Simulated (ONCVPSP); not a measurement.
**Pseudopotential generation for strontium: ONCV, PBE, scalar-relativistic.**

ONCVPSP 4.0.1 input, shortened (lines: element, Z, core and valence counts, functional; n l f; lmax; l rc ep ncon nbas qcut; lloc lpopt rc5 dvloc0; l nproj debl; icmod fcfact rcfact), PBE, scalar-relativistic:

```
  Sr 38.00    8    2        4      upf
    1    0    2.00
    2    0    2.00
    2    1    6.00
    3    0    2.00
    3    1    6.00
    3    2   10.00
    4    0    2.00
    4    1    6.00
    4    2    1.00
    5    0    1.00
    2
    0    3.20    0.00    4    9    2.10
    1    4.20    0.02    4    9    1.70
    2    4.00    0.00    3    7    3.60
    4    5    2.95    4.00
    0    3    1.30
    1    2    3.20
    2    1    3.20
    0    0.00    0.00
```

In the p channel the program set the typed energies aside and used 0.050, 3.250 Ha.

All-electron outer shells of the reference configuration (PBE, scalar-relativistic, ld1.x):

```json
{"shell": "4p", "level (eV)": "-21.93", "outermost node (bohr)": "0.61", "outermost maximum (bohr)": "1.33"}
{"shell": "5s", "level (eV)": "-3.29", "outermost node (bohr)": "1.66", "outermost maximum (bohr)": "3.76"}
{"shell": "4d", "level (eV)": "-0.91", "outermost node (bohr)": "0.65", "outermost maximum (bohr)": "2.23"}
```

What the tests gave:

* Cutoffs needed: 4.3 Ha and 5.0 Ha (the cutoffs (Ha) at which the residual kinetic energy of the hardest occupied pseudo-wave falls to 1 and 0.1 mHa per electron) The cutoffs count occupied waves only; projector 3 of the s channel, the hardest unoccupied one, needs 35 Ha at the loose tolerance.
* Ghost test: ghosts flagged at negative energy: p at -43.7 eV; GHOST(+) flagged for s at 402.9 eV; a true bound ghost makes a file unfit for plane-wave use
* Configuration tests: 1 of 4 tests not solved or not reliable

Generation and tests took about 5.2 s on one core of a shared server CPU.
